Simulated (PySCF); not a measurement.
The PySCF input, for TeH⁺ as a closed-shell singlet (an excited state; the ground state is a triplet):
```python
from pyscf import gto, scf

mol = gto.M(
    atom='''
Te   -0.00000000   -0.00000000   -0.03170929
H     0.00000000    0.00000000    1.64888305
''',
    basis='sto-3g',
    charge=1,
    verbose=5,
)

mf = scf.RHF(mol)
mf.kernel()
mf.analyze()
```

Problem. What does this run give for the nuclear repulsion energy, HOMO energy?

Solution. 
```yaml
nuclear_repulsion_energy: 16.3735 Eh
HOMO energy: -15.32 eV
```
